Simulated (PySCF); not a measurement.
Atoms are numbered as in `[CH3:1][C:2]1=[CH:3][C:4]([Cl:5])=[CH:6][CH2:7][CH2:8]1`. Each H is labelled by its parent atom.

PySCF 2.14 calculation with GIAO PBE0/pcSseg-1 shieldings and GFN2-xTB structure; relativity neglected, one averaged value for each set of equivalent atoms, isolated molecule, one computed conformer.

References, each an isolated molecule treated in the same way: ¹³C vs TMS.

Question: Do the ¹³C shifts follow the atomic charges (in e)? Tabulate both.

Answer: 
```csv
atoms,hybridisation,δ (ppm),σ para (ppm),Hirshfeld,IAO,Mulliken,ESP-fitted
C2,sp2,147.1,-222,+0.03,+0.04,-0.41,+0.28
C4,sp2,142.0,-209,+0.00,-0.02,-0.21,-0.09
C3,sp2,129.3,-192,-0.08,-0.20,+0.13,-0.20
C6,sp2,125.5,-192,-0.06,-0.17,-0.06,-0.10
C8,sp3,30.6,-90,-0.07,-0.27,-0.12,-0.18
C7,sp3,27.9,-88,-0.06,-0.26,-0.15,-0.05
C1,sp3,26.3,-84,-0.11,-0.42,-0.14,-0.71
```

Correlation coefficients of δ with charge over these carbons: Hirshfeld +0.68, IAO +0.84, Mulliken -0.12, ESP-fitted +0.57; with the paramagnetic shielding -1.00. Among the 4 sp2 carbons alone: Hirshfeld +0.96, IAO +0.97, Mulliken -0.87, ESP-fitted +0.76. With so few points, grouped by hybridisation, these coefficients are fragile. Charge is one influence among several: hybridisation and low-lying excitations act through the paramagnetic term.

Carbons that carry Cl, above all several Cl atoms, come out too deshielded, partly because spin–orbit coupling is missing. Shifts are as computed. Against solution values, carbons near 30 ppm lie about +3 ppm off and those near 130 ppm about +5 ppm; carbons on Cl a further +6 ppm. Of 1211 compounds with measured shifts, 218 miss one by over three times the rms of a fit or turn the order of signals round; such compounds aren't used in these exercises.

Timing: the PBE0/pcSseg-1 NMR shielding run behind this (17 atoms in its input) needed 26 s of wall time on one thread (processor not recorded).
